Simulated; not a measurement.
At72+, configuration [Ne] 3s2 3p1.

All-electron calculation, Dirac Kohn-Sham, PBE, spin-unpolarised, spherical densities, finite nucleus; open shells fill j = l - 1/2 first; Fermi nuclear charge, rms radius 5.5391 fm. Program: a radial shooting solver on a logarithmic mesh with Libxc functionals.

Energy parts (eV):
part                       energy
total                  -441144.55
kinetic                 545002.29
electron-nucleus      -1015001.98
Hartree                  33846.40
exchange-correlation     -4991.25

Orbitals (lengths in bohr, moments of r in powers of bohr; <r^-3> diverges for s and p1/2):
orbital  occ.  eigenvalue (eV)  <r^-3>  <1/r>
1s1/2       2        -102344.6       -  107.2
2s1/2       2        -23675.31       -  27.03
2p1/2       2        -23111.47       -  26.93
2p3/2       4        -20440.26   27390  21.08
3s1/2       2        -9643.671       -  10.79
3p1/2       1        -9440.865       -  10.71
3p3/2       0        -8713.109    8053  9.097

The highest occupied level is 3p1/2 at -9440.9 eV. The density falls to 0.001 e/bohr^3 at r = 0.46 bohr. For comparison, the ionisation energy in NIST's Atomic Spectra Database is 9500 eV (theoretical). In exact Kohn-Sham theory the highest level is minus the ionisation energy, but local and semilocal functionals leave it too shallow, through self-interaction and a potential that decays too fast; potentials with the right tail come closer. The electron density at the nucleus is 3.497e+06 e/bohr^3. Summed over all electrons, <r^2> = 0.1116 bohr^2, which gives a Langevin (diamagnetic) susceptibility term of -0.0884 x 10^-6 cm^3/mol.

Beside tabulated values, note that spin-unpolarised runs miss the spin-polarisation part of the exchange energy of open shells.

The run behind this needed 0.04 s of wall time on one thread (processor not recorded).
